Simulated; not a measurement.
Reactions of AlClH2O2 (`[OH][Al]([OH])[Cl]`).

Isolated molecules relaxed with PBE0-D4/def2-TZVP; ΔE leaves out vibrations. CBS: MP2 limit from def2 TZ/QZ plus the TZ coupled-cluster correction, frozen cores. Small cases extrapolate CCSD(T) itself. DFT in def2-TZVPP. B3LYP here is the variant with VWN-RPA as its local correlation; programs differ in this. Open shells (•) are unrestricted, without spin–orbit coupling. Spin–orbit coupling would lower the free atoms: a little for Al, Cl, O. Elements past krypton have def2 core potentials. For In outer-core shells are correlated without core-valence functions, so the limit isn't a true one: a few kJ/mol of doubt a bond, and 10 to 20 or more in all where bonds break to atoms. One conformer a species, not always the lowest.

```csv
reaction,ωB97X-V (kJ/mol),PBE-D4 (kJ/mol),B3LYP-D4 (kJ/mol),CCSD(T)/CBS(def2) (kJ/mol)
`[OH][Al]([OH])[Cl]` + NH₃ → `[NH2][Al]([OH])[OH]` + HCl,77,77,74,75
`[OH][Al]([OH])[Cl]` + CH₃OH → `C[O][Al]([OH])[Cl]` + H₂O,3,4,1,1
`[OH][Al]([OH])[Cl]` + `O[SiH3]` → `[OH][Al]([Cl])[O][SiH3]` + H₂O,-21,-17,-23,-26
`[OH][Al]([OH])[Cl]` + H₂ → `[OH][AlH][Cl]` + H₂O,107,105,111,111
`[OH][Al]([OH])[Cl]` + CH₃OH → `O[CH2][Al]([OH])[Cl]` + H₂O,149,135,149,149
`[OH][Al]([OH])[Cl]` → Al• + Cl• + 2 H• + 2 O•,2288,2310,2262,2315
`[OH][Al]([OH])[Cl]` + HCl → `[OH][Al]([Cl])[Cl]` + H₂O,-23,-25,-21,-26
`[OH][Al]([OH])[Cl]` + H–F → `[OH][Al]([F])[Cl]` + H₂O,-45,-43,-45,-45
`[OH][Al]([OH])[Cl]` + `[SiH3][O][InH2]` → `[OH][Al]([OH])[O][SiH3]` + `[Cl][InH2]`,-67,-61,-71,-64
`[OH][Al]([OH])[Cl]` + `CNC` → `C[N](C)[Al]([OH])[OH]` + HCl,82,79,78,79
```

Largest T1 diagnostic: 0.018, for Al•.

Extrapolated directly: `[OH][Al]([OH])[Cl]` + H₂ → `[OH][AlH][Cl]` + H₂O; `[OH][Al]([OH])[Cl]` → Al• + Cl• + 2 H• + 2 O•; `[OH][Al]([OH])[Cl]` + H–F → `[OH][Al]([F])[Cl]` + H₂O.

Wall-clock times of runs on species here (2 to 14 atoms): PBE-D4/def2-TZVPP single point (20 runs), 0.1 to 3.2 s each on 2 to 4 threads; B3LYP-D4/def2-TZVPP single point (20 runs), 0.1 to 6.5 s each on 2 to 4 threads; CCSD(T)/def2-TZVPP single point (20 runs), 0.1 s to 3.7 min each on 2 to 4 threads, plus one NVIDIA H100 GPU for 4 of the runs; PBE0-D4/def2-TZVP vibrational analysis (18 runs), 0.15 s to 2.7 min each on 2 to 4 threads. They ran on various AMD EPYC, Arm Neoverse and Intel Xeon processors (where recorded). Some hosts and some GPUs were shared, and the program was a development build.
